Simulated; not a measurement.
The strontium ion Sr+, configuration [Kr] 6s1 (not the ground configuration).

Calculated with a radial shooting solver on a logarithmic mesh with Libxc functionals: scalar-relativistic Kohn-Sham, PBE, spin-polarised, spherical densities, finite nucleus; open shells are filled with parallel spins first (spin-orbit coupling, left out, can overturn this in heavy ions); Fermi nuclear charge, rms radius 4.224 fm.

Energy parts (Ry):
part                        energy
total                  -6358.08837
kinetic                 6520.02813
electron-nucleus      -15286.04127
Hartree                 2617.33584
exchange-correlation    -209.41108

Orbitals (lengths in bohr, moments of r in powers of bohr):
| orbital | occ. | eigenvalue (Ry) | <1/r> | <r^2> | <r> | <r^4> |
|---|---|---|---|---|---|---|
| 1s up | 1 | -1172.083 | 38.99 | 0.002067 | 0.03916 | 0.00001103 |
| 1s down | 1 | -1172.082 | 38.99 | 0.002067 | 0.03916 | 0.00001103 |
| 2s up | 1 | -159.3382 | 8.703 | 0.03507 | 0.1725 | 0.002122 |
| 2s down | 1 | -159.3380 | 8.703 | 0.03507 | 0.1725 | 0.002122 |
| 2p up | 3 | -141.6622 | 8.497 | 0.02766 | 0.1504 | 0.001528 |
| 2p down | 3 | -141.6620 | 8.497 | 0.02766 | 0.1504 | 0.001528 |
| 3s up | 1 | -25.25896 | 2.918 | 0.2779 | 0.4920 | 0.1212 |
| 3s down | 1 | -25.25851 | 2.918 | 0.2779 | 0.4920 | 0.1212 |
| 3p up | 3 | -19.55393 | 2.762 | 0.2901 | 0.4985 | 0.1399 |
| 3p down | 3 | -19.55345 | 2.762 | 0.2901 | 0.4984 | 0.1399 |
| 3d up | 5 | -10.13575 | 2.508 | 0.3026 | 0.4982 | 0.1871 |
| 3d down | 5 | -10.13522 | 2.508 | 0.3026 | 0.4982 | 0.1870 |
| 4s up | 1 | -3.72090 | 0.9919 | 2.080 | 1.353 | 6.655 |
| 4s down | 1 | -3.71865 | 0.9922 | 2.078 | 1.353 | 6.641 |
| 4p up | 3 | -2.38503 | 0.8538 | 2.767 | 1.552 | 12.38 |
| 4p down | 3 | -2.38193 | 0.8544 | 2.762 | 1.551 | 12.32 |
| 6s up | 1 | -0.32588 | 0.1664 | 67.19 | 7.786 | 6084 |

The highest occupied level is 6s up at -4.434 eV. The density falls to 0.001 e/bohr^3 at r = 3.44 bohr. The electron density at the nucleus is 6.198e+04 e/bohr^3 (large components only). Summed over all electrons, <r^2> = 93.50 bohr^2, which gives a Langevin (diamagnetic) susceptibility term of -74.1 x 10^-6 cm^3/mol. Spin moment in Bohr magnetons: 1. The spin density at the nucleus is 2.364 e/bohr^3 (1s 0.013, 2s 0.004, 3s -0.003, 4s -0.035, 6s 2.384).

Run time: the run behind this took 0.31 s of wall time on one thread (processor not recorded).
